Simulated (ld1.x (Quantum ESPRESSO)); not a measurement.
**What one change does to a pseudopotential (Fr, TM)**

Fr, norm-conserving Troullier–Martins (Kleinman–Bylander form), made with ld1.x (Quantum ESPRESSO) 7.5 (LDA (PZ), scalar-relativistic). Core [Rn], reference 6d0 7s0.5 7p0 (charge +0.5). Waves: 7p (bound, empty): rc 3.60 bohr; 6d (bound, empty): rc 3.85 bohr; 7s (bound): rc 3.70 bohr. Local part: the s channel. Core correction: a·sin(br)/r model core inside 2.50 bohr.

Change: wave 7p (bound): rc 3.60 bohr becomes 7p (bound): rc 5.46 bohr.

Cutoffs: the cutoffs (Ry, on a coarse ladder) from which the occupation-weighted sum of valence levels, in a spherical-Bessel basis at the reference potential, stays within 10 and 1 mRy of its value at 400 Ry; they do not see the model core or the augmentation charge, which bear on the density cutoff. Errors are all-electron minus pseudo energies relative to the spin-unpolarised reference configuration.

Problem. How do hardness, ghosts and transferability respond?

Solution. Both files are so soft that the ladder of cutoffs tells neither apart; the bound ghost in p disappears; of the 6 tests that both files solve, the error grows in 1 and shrinks in 0 by more than 15 % and 0.3 meV (median size 4.8 → 4.9 meV).

| quantity | base | changed |
| --- | --- | --- |
| cutoff, loose | 6 Ry | 6 Ry |
| cutoff, tight | 6 Ry | 6 Ry |
| bound ghosts | p | none |
| error for 6d0 7s1 7p0, meV [ΔE -1.63 eV] | -4.8 | -4.8 |
| error for 6d0 7s0 7p1, meV [ΔE 0.10 eV] | -3.6 | -5.7 |
| error for 6d1 7s0 7p0, meV [ΔE 0.36 eV] | -6.0 | -5.9 |
| error for 6d0.5 7s0.5 7p0, meV [ΔE -0.63 eV] | -4.8 | -4.8 |
| error for 6d0 7s0.5 7p0 (spin-polarised), meV [ΔE -0.03 eV] | -0.5 | -0.5 |
| error for 6d0 7s1 7p0 (spin-polarised), meV [ΔE -1.73 eV] | -5.0 | -5.0 |

Base: The cutoffs count occupied waves only; the empty 7p level needs 21 Ry at the loose tolerance. A true bound ghost makes a file unfit for plane-wave use even where its test errors are small: the radial tests pick states by their node count and pass the ghost by.

Timing: two timed runs behind this took 2.1 s of wall time each, on one thread (processor not recorded).
